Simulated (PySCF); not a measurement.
C$_{6}$H$_{6}$N, doublet (typed; the unrestricted solution is spin-contaminated), geometry from GFN2-xTB; PySCF with MP2/STO-3G.

This input is valid and runs without error.

Here is a job for PySCF.
```python
from pyscf import gto, scf, mp

mol = gto.M(
    atom='''
N     2.25848506    0.30454530    0.09464035
C     0.89426149    0.11123477   -0.00030086
C     0.38031956   -1.03938007   -0.62176346
C    -0.96710454   -1.21532981   -0.62123305
C    -1.87854267   -0.36251902   -0.07013873
C    -1.36589402    0.78233125    0.53805143
C    -0.00477133    1.01153294    0.57176580
H     2.56320261    1.25158448    0.25473652
H     2.82685067   -0.20926552   -0.55942857
H     1.05605836   -1.74803684   -1.07890025
H    -2.94045527   -0.54861779   -0.09584477
H    -2.04410231    1.49403119    0.98741667
H     0.37943953    1.90126711    1.05125139
''',
    basis='sto-3g',
    spin=1,
    verbose=5,
)

mf = scf.UHF(mol)
mf.kernel()

pt = mp.MP2(mf)
pt.kernel()
print('E(MP2) = %.10f' % pt.e_tot)
```

The SCF converges to -281.55152 Eh, and the MP2 total is -281.91705 Eh. This UHF solution, reached from the default guess with no stability check, is not the lowest one.

Edit:
```diff
 mf = scf.UHF(mol)
-mf.kernel()
+mf.kernel
+print('E =', mf.e_tot)
```

**Question.** What happens when this is run?

**Answer.** mf.kernel was named but not called. The script prints E = 0, as no SCF has run by then; the correlated step runs the SCF itself and ends at -281.91705 Eh, so the printed SCF energy alone is wrong.

Edit:
```diff
     spin=1,
+    charge=1,
 )
```

**Question.** Predict the outcome of the edited job.

**Answer.** The charge was typed as 1. The program stops before any SCF cycle: `RuntimeError: Electron number 48 and spin 1 are not consistent`.

Edit:
```diff
     basis='sto-3g',
-    spin=1,
 )
```

**Question.** What happens when this is run?

**Answer.** spin was left out for an open shell. The program stops before any SCF cycle: `RuntimeError: Electron number 49 and spin 0 are not consistent`.

Edit:
```diff
 mf = scf.UHF(mol)
+mf.max_cycle = 3
 mf.kernel()
```

**Question.** What happens when this is run?

**Answer.** max_cycle is too small for the SCF. The SCF doesn't converge: `SCF not converged.`. Its cycles end at -281.55216 Eh, already below the converged SCF energy of the unedited job, which shows that job ends on a higher UHF solution. The script does not halt: MP2 runs on the unconverged orbitals and gives -281.92685 Eh.
